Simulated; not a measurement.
AlH2(NMe2) (C2H8AlN). The state is a singlet with charge 0. Geometry relaxed at PBE0-D4/def2-SVP.

Cartesian coordinates in Å:
```
Al 0.314 0.652 -1.717
H 0.447 2.225 -1.886
H 0.412 -0.410 -2.893
N 0.014 0.027 -0.071
C -0.133 -1.374 0.235
C -0.106 0.870 1.093
H 0.633 -1.722 0.956
H -0.038 -1.989 -0.673
H -1.121 -1.596 0.687
H 0.013 1.931 0.826
H -1.094 0.757 1.584
H 0.660 0.629 1.857
```

Task: Estimate the harmonic wavenumbers at RKS PBE0-D4/def2-SVP (unscaled). Is this a minimum?

Result: 212, 225, 241, 277, 311, 360, 544, 585, 647, 771, 1038, 1088, 1110, 1167, 1253, 1313, 1428, 1450, 1455, 1458, 1478, 1501, 1940, 1947, 2984, 2989, 3041, 3050, 3131, 3132 cm⁻¹. Yes, no mode is imaginary beyond noise. Zero-point energy 252.0 kJ/mol. It took 68 s on 4 threads of Arm Neoverse V1 on a shared host.
